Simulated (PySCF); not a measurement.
## Calculated properties of Cu(py)(SiH3) (`[SiH3][Cu]<-[n]1ccccc1`)

Compound: Cu(py)(SiH3), C₅H₈CuNSi (singlet state).
Structure used (PBE0-D3(BJ)/def2-SVP), in Å, numbered top down from 1:
```
atom  x, y, z in Å
Cu1    0.022    0.004   -1.759
N2     0.012   -0.013    0.214
C3    -1.098    0.316    0.887
C4    -1.157    0.318    2.275
C5    -0.018   -0.036    2.994
C6     1.137   -0.378    2.294
C7     1.108   -0.353    0.905
H8    -1.969    0.589    0.284
H9    -2.084    0.594    2.779
H10   -0.030   -0.045    4.086
H11    2.053   -0.663    2.813
H12    1.991   -0.615    0.316
Si13   0.005    0.049   -4.026
H14    1.308    0.460   -4.669
H15   -0.998    1.004   -4.630
H16   -0.317   -1.266   -4.696
```

PBE0-D3(BJ)/def2-SVP geometry optimisation, gas phase (PySCF):

| Quantity | Value |
| --- | --- |
| Rotational constants A, B, C | 5.609, 0.543, 0.498 GHz |

CAM-B3LYP/def2-SVPD ground state and vertical TDDFT (core frozen in the response) (PySCF):

| Item | Value |
| --- | --- |
| Dipole moment | 10.15 D |
| HOMO energy | -7.01 eV |
| LUMO energy | -1.10 eV |
| HOMO–LUMO gap | 5.91 eV |
| Lowest singlet excitation | 3.63 eV (342 nm, f = 0.003) |
| Strongest line among the 15 lowest singlet transitions | S12 at 5.34 eV (232 nm, f = 0.251) |
| Lowest triplet excitation (Tamm–Dancoff) | 3.52 eV |
| Static isotropic polarisability | 125.5 au |
| Electronic spatial extent ⟨r²⟩ about the centre of nuclear charge | 2167 bohr² |

B3LYP/pcSseg-1 (pcSseg-2 on Cu) ground state and GIAO shieldings, non-relativistic (PySCF):

| Property | Result |
| --- | --- |
| 13C chemical shifts (computed TMS as zero) by class | 155.2 (C3/C7), 145.2 (C5), 131.5 (C4/C6) ppm |
| 1H chemical shifts (computed TMS as zero) by class | 8.50 (H8/H12), 7.82 (H10), 7.39 (H9/H11), 2.78 (H14/H15/H16) ppm |

Monoisotopic mass (most abundant isotopes): 172.9722 u.

The polarisability is 18.59 Å³ as a volume (1 au = 0.148185 Å³), or 1.43 au for each of the 88 electrons. The rotational constants make it an asymmetric top with κ = (2B − A − C)/(A − C) = -0.98, nearer the prolate limit (−1). The largest Löwdin shares of the HOMO are 0.42 on Si13, 0.36 on Cu1, 0.06 on H15 and 0.06 on H14. The principal polarisabilities are 86.3, 119.4 and 170.7 au; their mean is the isotropic value. The vertical singlet–triplet gap S1 − T1 is 0.11 eV (TDDFT singlet less Tamm–Dancoff triplet; S1: HOMO→LUMO, weight 0.90; T1: HOMO→LUMO, weight 0.84).

Wall times with 16 atoms in the input: B3LYP/pcSseg-1 Cu:pcSseg-2 NMR shielding, 54 s; TDDFT CAM-B3LYP/def2-SVPD, 1.8 min; PBE0-D3(BJ)/def2-SVP geometry optimisation, 3 min. They ran on one thread of Arm Neoverse V1. Each time covers all that its run computed. The hosts were shared with other jobs, which can slow a run.
